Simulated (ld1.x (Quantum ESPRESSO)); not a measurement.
Logarithmic derivatives: francium (Fr), TM

| Property | Result |
| --- | --- |
| Element | francium |
| Generator | ld1.x (Quantum ESPRESSO) 7.5 |
| Type | norm-conserving Troullier–Martins (Kleinman–Bylander form) |
| Functional | PBE |
| Relativity | fully relativistic |
| Frozen core | [Xe] 4f14 5d10 |
| Valence charge | 9 |
| Reference configuration | 6s2 6p6 6d0 7s0.5 7p0.5 |
| Partial waves | 6s (bound): rc 2.20 bohr; 6p (bound): rc 3.10 bohr; 6d (bound, empty): rc 4.20 bohr |
| Local potential | all-electron potential smoothed inside 2.35 bohr (lloc = -1) |
| Core correction | Bessel-smoothed model core inside 1.65 bohr |

Open shells are filled in proportion to 2j + 1 (rel_dist='average').

Occupied shells without a wave of their own: 7p, 7s. They enter only through the test configuration that unscreens the potential, and ld1.x also counts them in the model core charge.

The phase is arctan(r·u′/u) with u = r·R(r), unwrapped; energies in Ry, scanned from -4 to 5 Ry. A pole is an energy at which the radial function vanishes at the test radius. The pseudo phase is shifted by a multiple of π to meet the all-electron one at the reference energy, and phase errors are pseudo minus all-electron; the curves can meet again beyond the range given. Levels narrower than the energy grid can be missing from the lists of poles. n/a: not evaluated, since a narrow level or a reset projector energy made the automatic matching unsafe.

| channel | radius (bohr) | reference energy (Ry) | poles, all-electron | poles, pseudo | unbroken range about the reference energy with phases within 0.05 rad | phase error 1 Ry above the reference energy (rad) |
| --- | --- | --- | --- | --- | --- | --- |
| s | 4.55 | -2.13 | 0.63, 3.81 | 0.58, 2.60, 4.45 | n/a | n/a |
| p1/2 | 4.55 | -1.20 | -1.17, 1.18, 4.51 | -1.17, 1.07, 3.49 | below 0.0 | -0.010 |
| p3/2 | 4.55 | -0.86 | -0.81, 1.50, 4.99 | -0.81, 1.32, 3.34 | below 0.2 | -0.042 |
| d3/2 | 4.55 | -0.05 | 0.35, 2.70 | 0.35, 2.41, 4.90 | below 1.0 | -0.028 |
| d5/2 | 4.55 | -0.04 | 0.40, 2.79 | 0.40, 2.42, 4.83 | below 1.0 | -0.028 |

ld1.x takes every shell without a wave as core, so the model core holds the 7p, 7s electrons as well and exchange and correlation see them twice. This cancels in the reference configuration, but the file is broken for other ones, and its errors say nothing about a proper core correction.

Phases in the p3/2 channel:

```json
{"E (Ry)": "-4.00", "all-electron": "1.457", "pseudo": "1.457"}
{"E (Ry)": "-3.52", "all-electron": "1.448", "pseudo": "1.448"}
{"E (Ry)": "-3.04", "all-electron": "1.438", "pseudo": "1.438"}
{"E (Ry)": "-2.56", "all-electron": "1.424", "pseudo": "1.424"}
{"E (Ry)": "-2.08", "all-electron": "1.404", "pseudo": "1.404"}
{"E (Ry)": "-1.60", "all-electron": "1.371", "pseudo": "1.371"}
{"E (Ry)": "-1.12", "all-electron": "1.272", "pseudo": "1.272"}
{"E (Ry)": "-0.64", "all-electron": "-1.748", "pseudo": "-1.749"}
{"E (Ry)": "-0.16", "all-electron": "-1.955", "pseudo": "-1.960"}
{"E (Ry)": "0.32", "all-electron": "-3.032", "pseudo": "-3.181"}
{"E (Ry)": "0.80", "all-electron": "-4.468", "pseudo": "-4.513"}
{"E (Ry)": "1.28", "all-electron": "-4.667", "pseudo": "-4.703"}
{"E (Ry)": "1.76", "all-electron": "-4.758", "pseudo": "-4.827"}
{"E (Ry)": "2.24", "all-electron": "-4.849", "pseudo": "-5.310"}
{"E (Ry)": "2.72", "all-electron": "-5.070", "pseudo": "-7.664"}
{"E (Ry)": "3.20", "all-electron": "-7.032", "pseudo": "-7.829"}
{"E (Ry)": "3.68", "all-electron": "-7.665", "pseudo": "-7.912"}
{"E (Ry)": "4.16", "all-electron": "-7.775", "pseudo": "-8.042"}
{"E (Ry)": "4.64", "all-electron": "-7.827", "pseudo": "-9.524"}
```

Run time: the run behind this took 4.1 s of wall time on one thread (processor not recorded).
